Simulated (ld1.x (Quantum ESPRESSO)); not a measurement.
## Pr (Z = 59): excitation energies, all-electron against TM semilocal

praseodymium (Pr), norm-conserving Troullier–Martins (semilocal form), made with ld1.x (Quantum ESPRESSO) 7.5 (PBE, scalar-relativistic). Core [Kr] 4d10 4f2, reference 5s2 5p6 5d1.5 6s1.5 6p0. Waves: 5p (bound): rc 1.75 bohr; 5d (bound): rc 2.95 bohr; 5s (bound): rc 2.10 bohr. Local part: the s channel. Core correction: a·sin(br)/r model core inside 1.00 bohr.

Occupied shells without a wave of their own: 6s. They enter only through the test configuration that unscreens the potential, and ld1.x also counts them in the model core charge.

Energies are relative to the spin-unpolarised reference configuration 5s2 5p6 5d1.5 6s1.5 6p0; without spin polarisation the order of configurations can differ from experiment. Not all tests gave a result: 2 of 7 tests not solved or not reliable. Left out of the table: 5s2 5p6 5d1 6s0 6p1 (solver errors, printed error -9.6 eV); 5s2 5p6 5d1 6s0 6p2 (solver errors, printed error -13.8 eV).

ld1.x takes every shell without a wave as core, so the model core holds the 6s electrons as well and exchange and correlation see them twice. This cancels in the reference configuration, but the file is broken for other ones, and its errors say nothing about a proper core correction.

| valence configuration | charge | ΔE all-electron (eV) | error AE − PS (meV) |
| --- | --- | --- | --- |
| 5s2 5p6 5d1 6s2 6p0 | 0 | -0.458 | +225 |
| 5s2 5p6 5d1 6s1 6p0 | +1 | 5.711 | -393 |
| 5s2 5p6 5d1 6s0 6p0 | +2 | 16.972 | -1624 |
| 5s2 5p6 5d2 6s0 6p0 | +1 | 6.003 | -982 |
| 5s2 5p6 5d0 6s2 6p0 | +1 | 5.931 | +296 |

Levels in the configuration 5s2 5p6 5d2 6s0 6p0:

```json
{"level": "5s", "all-electron (eV)": "-46.091", "pseudo (eV)": "-46.887"}
{"level": "5p", "all-electron (eV)": "-28.026", "pseudo (eV)": "-28.714"}
{"level": "5d", "all-electron (eV)": "-7.218", "pseudo (eV)": "-7.771"}
```

These tests converged, but a pseudo level misses the all-electron one widely, so the file describes the atom poorly there or has found another state: 5s2 5p6 5d1 6s0 6p0: empty 6p by 7.1 eV.

The potential misses its own reference levels by up to 0.4 eV.

Time and hardware: the run behind this took 2.4 s of wall time on one thread (processor not recorded).
